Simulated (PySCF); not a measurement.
# Dipole polarisabilities along the halogens

Calculated with PySCF 2.14 for the ground configurations, without spin-orbit coupling: coupled response for Hartree-Fock and DFT, finite fields for MP2 and CCSD(T), with F 1s2; Cl [Ne]; Br [Ar] 3d10; I 4s2 4p6 4d10; At 5s2 5p6 5d10 frozen. Mean α in bohr³, C₆ of like pairs in atomic units.

```json
{"species": "F [He] 2s2 2p5 (def2-TZVPPD, non-relativistic)", "α UHF": "3.269", "α PBE": "4.101", "α PBE0": "3.795", "α MP2": "3.638", "α CCSD(T)": "3.657", "α recommended (Schwerdtfeger and Nagle)": "3.74 ± 0.08", "C₆ UHF": "8.413", "C₆ PBE": "11.15", "C₆ PBE0": "10.13"}
{"species": "Cl [Ne] 3s2 3p5 (def2-TZVPPD, non-relativistic)", "α UHF": "14.21", "α PBE": "15.55", "α PBE0": "14.95", "α MP2": "14.50", "α CCSD(T)": "14.50", "α recommended (Schwerdtfeger and Nagle)": "14.6 ± 0.1", "C₆ UHF": "88.98", "C₆ PBE": "99.13", "C₆ PBE0": "94.39"}
{"species": "Br [Ar] 3d10 4s2 4p5 (def2-TZVPPD, non-relativistic)", "α UHF": "20.30", "α PBE": "22.27", "α PBE0": "21.33", "α MP2": "20.61", "α CCSD(T)": "20.65", "α recommended (Schwerdtfeger and Nagle)": "21 ± 1", "C₆ UHF": "161.4", "C₆ PBE": "180.0", "C₆ PBE0": "170.9"}
{"species": "I [Kr] 4d10 5s2 5p5 (def2-TZVPPD with the def2 core potential (28 electrons), ECP)", "α UHF": "31.85", "α PBE": "34.58", "α PBE0": "33.18", "α MP2": "32.13", "α CCSD(T)": "32.14", "α recommended (Schwerdtfeger and Nagle)": "32.9 ± 1.3", "C₆ UHF": "343.1", "C₆ PBE": "377.1", "C₆ PBE0": "359.3"}
{"species": "At [Xe] 4f14 5d10 6s2 6p5 (def2-TZVPPD with the def2 core potential (60 electrons), ECP)", "α UHF": "38.27", "α PBE": "41.83", "α PBE0": "40.06", "α MP2": "38.77", "α CCSD(T)": "38.80", "α recommended (Schwerdtfeger and Nagle)": "42 ± 4", "C₆ UHF": "468.8", "C₆ PBE": "519.7", "C₆ PBE0": "494.0"}
```

Hartree-Fock lacks correlation. MP2 and CCSD(T) carry the error of the frozen core. All values carry a basis error, and heavy open shells lack spin-orbit coupling.
